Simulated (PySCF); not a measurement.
Species: CH₆FNSi.
Z-matrix (Å and degrees, PBE0-D3(BJ)/def2-SVP geometry), rows numbered from 1:
```
C 
N   1  1.4448
Si  2  1.7066  1  125.76
F   3  1.6325  2  114.15  1   -77.45
H   1  1.1051  2  113.34  3    99.75
H   1  1.1011  2  109.70  3   -19.88
H   1  1.1030  2  111.60  3  -138.24
H   2  1.0140  1  114.32  3  -165.07
H   3  1.4868  2  108.65  1    39.86
H   3  1.4865  2  108.02  1   164.52
```

Computed, not measured: PBE0-D3(BJ)/def2-SVP geometry optimisation, gas phase in PySCF 2.14.0.

Masses are those of the commonest isotopes; rigid-rotor values at the optimised geometry. The values belong to one conformer with, in the numbering `[CH3:1][NH:2][SiH2:3][F:4]`, C1–N2–Si3–F4 -77°.

Question: Give the principal moments of inertia and the rotational constants in GHz.

Answer: Ia = 39.29, Ib = 151.30, Ic = 169.32 u·Å²; 505379 MHz·u·Å²/I gives 12862, 3340 and 2985 MHz, that is A = 12.862, B = 3.3401, C = 2.9848 GHz.

Question: Classify the top.

Answer: A near-prolate asymmetric top: κ = (2 × 3340 − 12862 − 2985)/(12862 − 2985) = -0.93.

Question: What does the inertial defect say?

Answer: Not planar: Δ = Ic − Ia − Ib = -21.28 u·Å². For a rigid frame Δ = −2 Σ m c², so Σ m c² = 10.64 u·Å² lies off the ab plane: 6.65 from hydrogen and 3.99 from heavier atoms. The atom farthest from that plane is 1.65 Å away.

Question: Predict some low-J microwave lines.

Answer: The dipole components are |μa| = 2.07 D, |μb| = 0.64 D, |μc| = 0.45 D. Intensities carry the squares of the components, which stand as 1.00 : 0.10 : 0.05 (a : b : c). Some lines, for components of 0.1 D or more:

```
type  branch         J(Ka,Kc)    MHz  lower level (cm⁻¹)
   b       R  2(0,2) ← 1(1,1)   3118               0.529
   c       Q  1(1,1) ← 1(0,1)   9522               0.211
   b       Q  1(1,0) ← 1(0,1)   9878               0.211
   a       R  2(1,2) ← 1(1,1)  12295               0.529
   a       R  2(0,2) ← 1(0,1)  12640               0.211
   b       R  1(1,1) ← 0(0,0)  15847               0.000
   c       R  1(1,0) ← 0(0,0)  16203               0.000
   c       R  2(1,1) ← 1(0,1)  22883               0.211
   c       Q  2(2,1) ← 2(1,1)  28567               0.974
   b       Q  2(2,0) ← 2(1,1)  28577               0.974
   b       Q  2(2,1) ← 2(1,2)  29633               0.939
   b       R  2(2,1) ← 1(1,0)  41572               0.540
   c       R  2(2,0) ← 1(1,0)  41582               0.540
   b       R  2(2,0) ← 1(1,1)  41937               0.529
```

Question: Estimate the classical rotational partition function at 200 K, 298.15 K and 500 K.

Answer: Point group C1, symmetry number σ = 1; q = (√π/σ)·√((kT/h)³/(ABC)), k/h = 20836.6 MHz/K: 42100 at 200 K, 76600 at 298.15 K, 166000 at 500 K.

No frequency check. These are rigid-rotor constants of the computed structure; measured ground-state constants (B0) also hold zero-point vibration. A rigid rotor knows nothing of internal rotation, which can split or shift real lines. Quadrupole hyperfine structure (14N) is left out.

The run took 56 s wall on an Arm Neoverse V2 with one thread, shared host with 96 logical CPUs at a one-minute load of 66, and the process peaked at 0.39 GiB of memory. This is the geometry optimisation.
